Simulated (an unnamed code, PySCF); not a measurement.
Gas-phase reaction (SMILES): F[C](F)(F)[Ge]([F])([F])[F] [trifluoro(trifluoromethyl)germane] + [H][H] (H2) → [F][GeH]([F])[F] [trifluorogermane] + FC(F)F [fluoroform]; hydrogen cleaves one Ge-C bond, a model of a ligand-exchange step.

Geometries: B3LYP-D3(BJ)/def2-TZVP minima from the unnamed code, one conformer each, not searched for the lowest. Valence correlation only, unless marked. No spin-orbit coupling. Frozen are the shells of the preceding noble gas and the d and f shells that filled before the atom's block. No relativistic terms. CBS(X,Y): correlation extrapolated as X^-3; Hartree-Fock from the larger set. Thermal terms are rigid-rotor harmonic-oscillator values from B3LYP-D3(BJ) frequencies (unnamed code or PySCF) at 298.15 K and 1 atm. 1 Eh = 627.5095 kcal/mol.

```
species                      E, CCSD(T)/CBS(cc-pVTZ,cc-pVQZ) (unnamed code) (Eh)  E, PBE0-D4/def2-TZVPD (unnamed code + dftd4) (Eh)  H - E (Eh)
---------------------------  ---------------------------------------------  -------------------------------------------  ----------
F[C](F)(F)[Ge]([F])([F])[F]                                    -2712.42954                                  -2713.71130     0.03089
[H][H] (H2)                                                       -1.17450                                     -1.16831     0.01336
[F][GeH]([F])[F]                                               -2375.62024                                  -2376.84357     0.02081
FC(F)F                                                          -338.01857                                   -338.06892     0.02949
```

**Question.** Work out ΔE and ΔH at 298.15 K at the first level, then ΔH at the second.

**Answer.** 
1. ΔE = [(-2375.62024) + (-338.01857)] - [(-2712.42954) + (-1.17450)] = -0.03477 Eh = -21.8 kcal/mol at CCSD(T)/CBS(cc-pVTZ,cc-pVQZ).
2. The terms H - E add up to 0.00605 Eh, so ΔH = (-0.03477 + (0.00605))×627.5095 = -18.0 kcal/mol.
3. At PBE0-D4/def2-TZVPD the same steps give ΔE = -20.6 and ΔH = -16.8 kcal/mol, a shift of +1.2 from the first level.
4. These values are not checked against measurement here, since the tables used lack a sound gas-phase enthalpy of formation for at least one species.
